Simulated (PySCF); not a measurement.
Geometries of 2 isomers of C2H6GeS2, from PBE0-D3(BJ)/def2-SVP geometry optimisation, gas phase (PySCF). One conformer each, no zero-point energy, no frequencies.

Question: Which isomer lies lower at this level?
A.
```xyz
11
angstrom
C     -0.846   -0.965   -0.133
C     -1.161    0.414    0.411
S      0.280    1.191    1.228
Ge     1.780    0.491   -0.262
S      0.486   -0.931   -1.387
H     -0.581   -1.655    0.681
H     -1.725   -1.373   -0.658
H     -1.932    0.342    1.195
H     -1.540    1.071   -0.386
H      2.961   -0.162    0.478
H      2.288    1.582   -1.222
```
B.
```xyz
11
angstrom
C     -1.327   -0.822    0.075
C     -0.619    0.341   -0.531
S     -0.999    1.000   -1.966
Ge     0.928    1.060    0.460
S      2.495   -0.532    0.476
H     -0.601   -1.624    0.297
H     -1.767   -0.530    1.044
H     -2.117   -1.205   -0.585
H      1.425    2.342   -0.218
H      0.601    1.263    1.952
H      2.646   -0.530   -0.868
```

Answer: A. That is `C1C[S][GeH2][S]1`, 32.1 kcal/mol below the other.

| SMILES | atoms numbered as above | E (Eh) | relative (kcal/mol) | relative (kJ/mol) | dipole (D) |
| --- | --- | --- | --- | --- | --- |
| C1C[S][GeH2][S]1 | [CH2:1]1[CH2:2][S:3][GeH2:4][S:5]1 | -2952.06574 | 0.0 | 0.0 | 0.99 |
| C[C](=S)[GeH2][SH] | [CH3:1][C:2](=[S:3])[GeH2:4][SH:5] | -2952.01457 | 32.1 | 134.4 | 1.03 |

As drawn, the higher has an S–H bond and a C=S bond, which the lower lacks.

Time and hardware: of two timed runs behind this (PBE0-D3(BJ)/def2-SVP geometry optimisation; inputs of 11 atoms), the shorter took 61 s of wall time and the longer 63 s, on one thread (processor not recorded).
